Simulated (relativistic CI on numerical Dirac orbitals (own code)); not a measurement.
Calculated at this level of theory: Dirac-Coulomb-Breit CI, KLI orbitals optimised for each configuration, QED by a radiative potential, unscaled Slater integrals (own radial code, finite nucleus).

Configuration list (outside the closed core [Kr] 4d10 4f14): 5s²5p⁶5d, 5s²5p⁶5f, 5s²5p⁵5d², 5s²5p⁶5g, 5s²5p⁵5d5f, 5s²5p⁶6s, 5s5p⁶5d², 5s²5p⁶6p, 5s²5p⁵5d5g, 5s5p⁶5d5f, 5s²5p⁶6d, 5s²5p⁵5d6s, 5s5p⁶5d5g, 5s²5p⁶6f, 5s²5p⁵5d6p, 5s²5p⁶7s, 5s²5p⁶7p, 5s²5p⁶6g, 5s5p⁶5f6s, 5p⁶5d³, 5p⁵5d⁴, 5p⁵5d³5f, 5p⁶5d5f², 5p⁶5f³, 5p⁵5d²5f², 5p⁶5f²5g, 5p⁵5d5f³, 5p⁶5f²6s, 5s5p⁶5f², 5s5p⁵5f³. Double excitations out of closed p, d and f shells are left out; levels of such configurations are missing from the list, as are those of other unlisted configurations, and high levels can miss mixing partners. These lack a partner that the ground configuration has and come out too high: 5s²5p⁵5d5g, 5s²5p⁵5d6s, 5s²5p⁵5d6p, 5s²5p⁶6p, 5s²5p⁶6d.

At this charge energies of transitions that change n are usually good to better than 1 %, and those within a shell (Δn = 0) to a few per cent.

Outline of the computed level scheme of Hs XL. Lowest level of each configuration: 5s²5p⁶5d ²D3/2 at 0.000 eV; 5s²5p⁵5d² ⁴D°3/2 at 150.319 eV; 5s²5p⁶5f ²F°5/2 at 237.803 eV; 5s²5p⁶6s ²S1/2 at 301.067 eV; 5s²5p⁶6p ²P°1/2 at 352.762 eV; 5s²5p⁵5d5f ⁴G5/2 at 371.108 eV.

Some strong electric-dipole decays among the lowest 45 levels: 5s²5p⁵5d² ²D°3/2 → 5s²5p⁶5d ²D3/2 (1.0e+13 s⁻¹); 5s²5p⁵5d² ²P°1/2 → 5s²5p⁶5d ²D3/2 (5.8e+12 s⁻¹); 5s²5p⁶5f ²F°5/2 → 5s²5p⁶5d ²D3/2 (3.1e+12 s⁻¹); 5s²5p⁵5d² ²D°5/2 → 5s²5p⁶5d ²D5/2 (2.3e+12 s⁻¹); 5s²5p⁶5f ²F°7/2 → 5s²5p⁶5d ²D5/2 (2.1e+12 s⁻¹); 5s²5p⁶6p ²P°1/2 → 5s²5p⁶5d ²D3/2 (2.1e+12 s⁻¹); 5s²5p⁵5d² ²P°1/2 → 5s²5p⁶5d ²D3/2 (2.1e+12 s⁻¹); 5s²5p⁵5d² ⁴G°5/2 → 5s²5p⁶5d ²D3/2 (2.0e+12 s⁻¹).

LS names give the leading component of a level, which can be under half, so a name can repeat, a term be missing and a line seem to break the LS rules.

Time and hardware: the run behind this took 15 s of wall time on one thread of Arm Neoverse V1. The host was shared with other jobs, which can slow a run.
